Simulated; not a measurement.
`C[CH2][Al]([F])[Br]` + `C=C[SiH](O)O` → `C[CH2][AlH][Br]` + `C=C(F)[SiH](O)O`  (redistribution)

Program: an electronic-structure code. Geometries: PBE0-D4/def2-TZVP. ΔE: electronic, gas phase. CCSD(T)/CBS is the MP2 limit (def2-TZVPP, def2-QZVPP) plus CCSD(T) − MP2 in def2-TZVPP, frozen cores. Functionals use def2-TZVPP. B3LYP here is the variant with VWN-RPA as its local correlation; programs differ in this. HSE06 is defined as in plane-wave codes. For Br outer-core shells are correlated without core-valence functions, which leaves a few kJ/mol of doubt a bond. Scalar relativity is left out up to krypton. One conformer a species, not always the lowest.

`C[CH2][Al]([F])[Br]`:

Cartesian coordinates in Å:
```
C 0.444 1.183 0.414
C 0.332 -0.335 0.535
Al -0.735 -1.219 -0.822
F -0.940 -2.852 -0.802
Br -1.754 -0.109 -2.492
H 1.060 1.604 1.213
H 0.892 1.481 -0.537
H -0.535 1.667 0.466
H 1.325 -0.802 0.516
H -0.089 -0.619 1.508
```

`C=C[SiH](O)O`:

Cartesian coordinates in Å:
```
C -1.217 0.599 -1.302
C -0.198 -0.222 -1.057
Si 0.446 -0.564 0.642
O -0.450 0.392 1.636
O 2.061 -0.268 0.750
H -1.575 0.793 -2.309
H -1.734 1.111 -0.496
H 0.284 -0.712 -1.903
H 0.339 -1.988 1.040
H -0.327 0.282 2.580
H 2.370 0.577 0.419
```

`C[CH2][AlH][Br]`:

```xyz
10

C    -0.314   -1.039    0.759
C     0.547   -0.350   -0.296
Al    0.083    1.483   -0.769
Br   -1.701    2.458    0.233
H    -1.362   -1.089    0.454
H     0.022   -2.062    0.951
H    -0.291   -0.502    1.710
H     1.602   -0.339    0.011
H     0.545   -0.924   -1.233
H     0.869    2.364   -1.820
```

`C=C(F)[SiH](O)O`:

Cartesian coordinates in Å:
```
C -0.331 1.040 -1.522
C -0.662 0.566 -0.333
F -1.642 1.192 0.377
Si 0.084 -0.912 0.558
O 1.547 -1.273 -0.068
O 0.199 -0.504 2.140
H -0.818 1.908 -1.952
H 0.446 0.543 -2.089
H -0.727 -2.131 0.365
H 2.259 -0.646 0.079
H -0.354 0.217 2.446
```

```tsv
level	ΔE (kJ/mol)	difference from CCSD(T)/CBS
LDA (SPW92)	240.9	-32.9
PBE-D4	247.9	-25.9
revPBE-D4	247.7	-26.1
BLYP-D4	254.8	-19.0
r2SCAN-D4	259.9	-13.9
B97M-V	253.6	-20.2
PBE0-D4	255.1	-18.7
B3LYP-D4	260.3	-13.5
r2SCANh-D4	261.8	-12.0
r2SCAN0-D4	264.4	-9.4
HSE06-D4	254.7	-19.1
BHLYP-D4	267.3	-6.5
CAM-B3LYP-D4	260.8	-13.0
ωB97X-V	256.3	-17.5
ωB97M-V	260.3	-13.5
B2PLYP	268.8	-5.0
PBE-QIDH	268.3	-5.5
PBE	248.0	-25.8
revPBE	248.4	-25.4
BLYP	255.0	-18.8
r2SCAN	259.9	-13.9
PBE0	255.2	-18.6
B3LYP	260.4	-13.4
r2SCAN0	264.4	-9.4
HSE06	254.7	-19.1
BHLYP	267.2	-6.6
CAM-B3LYP	260.8	-13.0
LC-ωPBE	259.3	-14.5
RPA@PBE/def2-TZVPP	260.0	-13.8
HF/def2-SVP	261.1	-12.7
CCSD/def2-SVP	263.8	-10.0
HF/def2-TZVPP	267.4	-6.4
MP2/def2-TZVPP	281.6	7.8
CCSD(T)/def2-TZVPP	269.6	-4.2
HF/def2-QZVPP	269.6	-4.2
MP2/def2-QZVPP	284.7	10.9
SCS-MP2/def2-QZVPP	279.3	5.5
HF/CBS(def2)	269.9	-3.9
MP2/CBS(def2)	285.8	12.0
CCSD/CBS(def2)	275.4	1.6
CCSD(T)/CBS	273.8	0
```

(1) What do rigid-rotor, harmonic-oscillator terms from PBE0-D4/def2-TZVP frequencies (298.15 K, 1 bar) make of the CCSD(T)/CBS value? (An estimate is asked.)

Largest T1 diagnostic among the species: 0.012.

Results:

(1) The program gave: ΔZPE = -11.2 kJ/mol, ΔH = +262.8 kJ/mol, ΔS = 3 J/(mol·K), ΔG = +262.0 kJ/mol. Modes under 50 cm⁻¹ make the entropy rough.

At CCSD(T), def2-SVP lies −12.3 kJ/mol from the extrapolated value and def2-TZVPP −4.2 kJ/mol. From BLYP to BHLYP (50 % exact exchange), in def2-TZVPP and without D4, ΔE moves by +12.1 kJ/mol. Leaving LDA and LC-ωPBE aside and taking each functional with its dispersion term where it has one, the values spread over 21.1 kJ/mol, from revPBE-D4 to B2PLYP. LDA lies −7.0 kJ/mol from PBE without D4.

CCSD(T)/CBS has its own doubt, a few kJ/mol and more with outer-core shells, so smaller differences from it don't rank the levels.

Wall-clock times of runs on species here (10 to 11 atoms): revPBE-D4/def2-TZVPP single point (4 runs), 1.1 to 2.3 s each; LC-wPBE/def2-TZVPP single point (2 runs), 2.4 to 2.9 s each; r2SCAN0-D4/def2-TZVPP single point (4 runs), 2.4 to 6 s each; r2SCAN-D4/def2-TZVPP single point (4 runs), 2.3 to 9 s each; wB97M-V/def2-TZVPP single point (4 runs), 5.5 to 20 s each; CCSD(T)/def2-TZVPP single point (4 runs), 52 s to 7.7 min each. They ran on 4 threads of Arm Neoverse N1 or Arm Neoverse V2 (where recorded). Some hosts were shared with other jobs. The program was a development build.
